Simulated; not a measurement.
The numbers below are computed, except where a source is named.
Task: The livermorium ion Lv8+ is in [Rn] 5f14 6d(3/2: 4, 5/2: 4). Level of theory: Dirac Kohn-Sham, BLYP, spin-unpolarised, spherical densities, finite nucleus; Fermi nuclear charge, rms radius of each element as measured or else 0.836 A^(1/3) + 0.57 fm (a radial shooting solver on a logarithmic mesh with Libxc functionals). Sub-shells are occupied by j as written (lower j first in brackets). One electron is removed from 6d3/2, 6p3/2, 6d5/2, 5f7/2 in turn, with full relaxation. Which removal costs least, and what does each cost?

Result: 6d5/2 127.30 eV; 6d3/2 134.31 eV; 6p3/2 190.63 eV; 5f7/2 235.77 eV. The 6d5/2 electron leaves first.

Time and hardware: 5 timed runs behind this needed 0.18 to 0.19 s of wall time each (median 0.18 s), on one thread (processor not recorded).
